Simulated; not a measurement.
Molecular dynamics of Si$_{21}$H$_{10}$F$_{2}$

Input:

```yaml
accuracy: low
crystal:
  lattice:
    - [7.67918, 0.0, 0.0]
    - [0.0, 7.67918, 0.0]
    - [0.0, 0.0, 22.254362]
  atoms:
    - { symbol: H, position: [0.409392, 0.0, 0.044935] }
    - { symbol: H, position: [0.090608, 0.0, 0.044935] }
    - { symbol: H, position: [0.909392, 0.0, 0.044935] }
    - { symbol: H, position: [0.590608, 0.0, 0.044935] }
    - { symbol: H, position: [0.409392, 0.5, 0.044935] }
    - { symbol: H, position: [0.090608, 0.5, 0.044935] }
    - { symbol: H, position: [0.909392, 0.5, 0.044935] }
    - { symbol: H, position: [0.590608, 0.5, 0.044935] }
    - { symbol: Si, position: [0.25, 0.0, 0.0838263] }
    - { symbol: Si, position: [0.75, 0.0, 0.0838263] }
    - { symbol: Si, position: [0.25, 0.5, 0.0838263] }
    - { symbol: Si, position: [0.75, 0.5, 0.0838263] }
    - { symbol: Si, position: [0.25, 0.25, 0.1448255] }
    - { symbol: Si, position: [0.75, 0.25, 0.1448255] }
    - { symbol: Si, position: [0.25, 0.75, 0.1448255] }
    - { symbol: Si, position: [0.75, 0.75, 0.1448255] }
    - { symbol: Si, position: [0.0, 0.25, 0.2058248] }
    - { symbol: Si, position: [0.5, 0.25, 0.2058248] }
    - { symbol: Si, position: [0.0, 0.75, 0.2058248] }
    - { symbol: Si, position: [0.5, 0.75, 0.2058248] }
    - { symbol: Si, position: [0.0, 0.0, 0.2668241] }
    - { symbol: Si, position: [0.5, 0.0, 0.2668241] }
    - { symbol: Si, position: [0.0, 0.5, 0.2668241] }
    - { symbol: Si, position: [0.5, 0.5, 0.2668241] }
    - { symbol: Si, position: [0.25, 0.0969069, 0.326026] }
    - { symbol: Si, position: [0.75, 0.0969069, 0.326026] }
    - { symbol: Si, position: [0.25, 0.4030931, 0.3098494] }
    - { symbol: Si, position: [0.75, 0.4030931, 0.3098494] }
    - { symbol: H, position: [0.25, 0.4689802, 0.3709098] }
    - { symbol: H, position: [0.75, 0.4689802, 0.3709098] }
    - { symbol: Si, position: [-0.00414, 0.2627024, 0.4490381] }
    - { symbol: F, position: [0.1613374, 0.2553056, 0.4919061] }
    - { symbol: F, position: [-0.1696175, 0.2700992, 0.4919061] }
basis:
  ecutwfc: 420.0
kpoints:
  mp_grid: { grid: [1, 1, 1] }
hamiltonian:
  xc: pbe
  dispersion: d3bj
  pseudopotentials: { kind: paw, paw: { folder: soft_1 } }
scf:
  occupations: { method: fermi_dirac, width: 0.02 }
  lower_state_search: "off"
md:
  timestep: 0.5
  n_steps: 290
  ensemble: nve
  initial_velocities: zero
  seed: 87837
  initial_site_velocities:
    - { site: 30, velocity: [0.0, 0.0, -0.020929] }
    - { site: 31, velocity: [0.0, 0.0, -0.020929] }
    - { site: 32, velocity: [0.0, 0.0, -0.020929] }
  constraints: [{ sites: [0, 1, 2, 3, 4, 5, 6, 7, 8, 9, 10, 11] }]
```

Command:

```bash
$ dft run input.yaml --threads 1 --pin off --max-ram 3072MiB --backend cpu --events-out ev --progress --plain --runs-dir out
```

It starts from an unrelaxed structure (largest force component 1.81 eV/Å).

Output, in part (step lines):

```
md step     0: t =     0.00 fs  T =   552.6 K  F+E_penalty+E_count = -15120.53349008 eV  E_kin = 1.499987 eV  conserved = -15119.03350283 eV  (13 SCF iters)
md step     1: t =     0.50 fs  T =   556.1 K  F+E_penalty+E_count = -15120.54298607 eV  E_kin = 1.509446 eV  conserved = -15119.03353973 eV  (8 SCF iters)
md step     2: t =     1.00 fs  T =   562.3 K  F+E_penalty+E_count = -15120.55995505 eV  E_kin = 1.526312 eV  conserved = -15119.03364268 eV  (8 SCF iters)
md step     3: t =     1.50 fs  T =   570.6 K  F+E_penalty+E_count = -15120.58277564 eV  E_kin = 1.548988 eV  conserved = -15119.03378719 eV  (8 SCF iters)
md step     4: t =     2.00 fs  T =   580.3 K  F+E_penalty+E_count = -15120.60915769 eV  E_kin = 1.575216 eV  conserved = -15119.03394141 eV  (8 SCF iters)
md step     5: t =     2.50 fs  T =   590.4 K  F+E_penalty+E_count = -15120.63663301 eV  E_kin = 1.602558 eV  conserved = -15119.03407494 eV  (3 SCF iters)
md step     6: t =     3.00 fs  T =   600.1 K  F+E_penalty+E_count = -15120.66302402 eV  E_kin = 1.628857 eV  conserved = -15119.03416662 eV  (3 SCF iters)
md step     7: t =     3.50 fs  T =   608.8 K  F+E_penalty+E_count = -15120.68678137 eV  E_kin = 1.652574 eV  conserved = -15119.03420718 eV  (2 SCF iters)
[... lines left out ...]
```

The steps, from the saved trajectory:

| time (fs) | T (K) | potential energy less start (eV) | conserved less start (meV/atom) |
| --- | --- | --- | --- |
| 0.0 | 553 | 0.000 | 0.00 |
| 4.5 | 623 | -0.191 | -0.02 |
| 9.0 | 685 | -0.360 | -0.01 |
| 13.5 | 799 | -0.670 | -0.03 |
| 18.0 | 859 | -0.832 | -0.01 |
| 22.5 | 910 | -0.971 | -0.02 |
| 27.0 | 925 | -1.013 | -0.02 |
| 31.5 | 909 | -0.967 | -0.01 |
| 36.0 | 897 | -0.935 | -0.03 |
| 40.5 | 846 | -0.796 | 0.00 |
| 45.0 | 864 | -0.847 | -0.03 |
| 49.5 | 842 | -0.786 | -0.01 |
| 54.0 | 860 | -0.835 | -0.02 |
| 58.5 | 857 | -0.827 | -0.01 |
| 63.0 | 843 | -0.789 | -0.01 |
| 67.5 | 833 | -0.763 | -0.03 |
| 72.0 | 753 | -0.545 | -0.01 |
| 76.5 | 699 | -0.399 | -0.03 |
| 81.0 | 587 | -0.094 | -0.01 |
| 85.5 | 518 | 0.093 | -0.01 |
| 90.0 | 490 | 0.169 | -0.01 |
| 94.5 | 493 | 0.161 | -0.01 |
| 99.0 | 554 | -0.004 | -0.03 |
| 103.5 | 560 | -0.020 | -0.01 |
| 108.0 | 594 | -0.114 | -0.03 |
| 112.5 | 571 | -0.052 | -0.01 |
| 117.0 | 560 | -0.022 | -0.01 |
| 121.5 | 571 | -0.050 | -0.02 |
| 126.0 | 568 | -0.041 | -0.01 |
| 130.5 | 610 | -0.157 | -0.03 |
| 135.0 | 601 | -0.133 | -0.01 |
| 139.5 | 633 | -0.219 | -0.03 |
| 144.0 | 618 | -0.177 | -0.02 |

All steps were run. The conserved energy stayed within 0.03 meV per atom of its start (net change -0.025 meV per atom), so the integration is sound. A run of 0.14 ps of so small a system gives no equilibrium averages. Limits of this set-up: coarse k mesh, thin slab, slab without dipole correction, low accuracy level.

Mean squared displacements from the first frame to the last: H 0.01 Å², Si 0.36 Å², F 3.00 Å².

Last frame:

```xyz
33
Lattice="7.6792 0.0000 0.0000 0.0000 7.6792 0.0000 0.0000 0.0000 22.2544" Properties=species:S:1:pos:R:3
H 3.144 0.000 1.000
H 0.696 0.000 1.000
H 6.983 0.000 1.000
H 4.535 0.000 1.000
H 3.144 3.840 1.000
H 0.696 3.840 1.000
H 6.983 3.840 1.000
H 4.535 3.840 1.000
Si 1.920 0.000 1.865
Si 5.759 0.000 1.865
Si 1.920 3.840 1.865
Si 5.759 3.840 1.865
Si 1.962 1.928 3.019
Si 5.702 1.926 3.030
Si 1.957 5.787 3.054
Si 5.715 5.794 3.062
Si -0.013 2.138 4.089
Si 3.831 1.804 4.337
Si 0.003 5.844 4.195
Si 3.826 5.936 4.374
Si -0.064 0.224 5.110
Si 3.721 -0.017 5.855
Si -0.017 4.035 5.583
Si 3.876 3.936 5.480
Si 1.727 0.937 6.277
Si 5.825 0.663 6.480
Si 1.937 3.263 6.653
Si 5.751 3.255 6.712
H 1.894 3.409 8.118
H 5.680 3.601 8.137
Si 0.052 0.902 8.384
F 1.293 1.070 9.470
F -0.977 1.841 9.256
```

Time of the run: 21 min on 1 thread of Arm Neoverse V2 (shared host), peak memory 0.89 GiB.
